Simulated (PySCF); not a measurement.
In(NCMe)H3, C2H6InN.
Cartesian coordinates in Å at the PBE0-D3(BJ)/def2-SVP level; atoms count from 1:
```
atom  x, y, z in Å
In1   -0.0005    0.0059   -2.6744
N2    -0.0107    0.0004   -0.2449
C3    -0.0046   -0.0015    0.9078
C4     0.0028   -0.0042    2.3560
H5    -1.0286   -0.0389    2.7347
H6     0.4921    0.9070    2.7286
H7     0.5508   -0.8828    2.7249
H8     1.7319    0.0048   -2.8320
H9    -0.8689    1.5031   -2.8466
H10   -0.8643   -1.4937   -2.8540
```

The closed-shell ground state was solved at several levels (PySCF, density fitting, gas phase). Atoms past krypton carry effective core potentials; spin–orbit coupling is left out.

| level | basis functions | total energy (Eh) | HOMO (eV) | LUMO (eV) | gap (eV) | dipole (D) |
| --- | --- | --- | --- | --- | --- | --- |
| KT2/pcSseg-1 (def2-TZVP on In) | 131 | -328.0517 | -6.03 | -1.38 | 4.65 | 7.07 |
| PBE0/pcSseg-1 (def2-TZVP on In) | 131 | -324.4809 | -7.12 | -0.33 | 6.79 | 7.22 |

**Question.** Estimate the row for CAM-B3LYP/def2-SVPD, a basis of 140 functions; the other rows only guide the guess.

**Answer.** Total energy -324.4684 Eh, HOMO -8.46 eV, LUMO 0.35 eV, gap 8.81 eV, dipole 7.32 D.

**Question.** Over all these levels, which gives the widest orbital gap and which the narrowest?

**Answer.** CAM-B3LYP/def2-SVPD (range-separated hybrid) has the widest, 8.81 eV, and KT2/pcSseg-1 (def2-TZVP on In) (GGA) the narrowest, 4.65 eV. Functional and basis both differ between the two, so the spread mixes both effects.

**Question.** How far do the dipole and the HOMO energy spread over the levels?

**Answer.** The dipole runs from 7.07 to 7.32 D (mean 7.20 D) and the HOMO from -8.46 to -6.03 eV.

Wall time of the runs with 10 atoms in the input: PBE0/pcSseg-1 In:def2-TZVP NMR shielding, 8.8 s; KT2/pcSseg-1 In:def2-TZVP NMR shielding, 13 s; TDDFT CAM-B3LYP/def2-SVPD, 48 s. They ran on one thread (processor not recorded). Each time covers all that its run computed.
